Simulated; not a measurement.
Harmonic frequencies (cm⁻¹) at PBE0-D4/def2-TZVP from the program: 35, 73, 75, 141, 142, 288, 330, 378, 454, 479, 485, 572, 680, 813, 864, 937, 941, 1004, 1011, 1052, 1279, 1437, 1651, 2208, 2218, 2222, 3114, 3134, 3194, 3898.

Each molecule was computed in one conformer, which needn't be the lowest.

(1) Which molecule is it?
A. `[SiH3]O/C=[CH]\[GaH2]`
B. `C[N]([SiH3])[GaH2]`
C. `C[C](=O)[GaH][SiH3]`
D. `C=[CH][Ga]([OH])[SiH3]`

Answers

(1) D.

Wall-clock times of runs on species here: PBE0-D4/def2-TZVP vibrational analysis (4 runs), 2.2 to 5 min each. They ran on 4 threads of various Arm Neoverse and Intel Xeon processors. Shared hosts; development build.
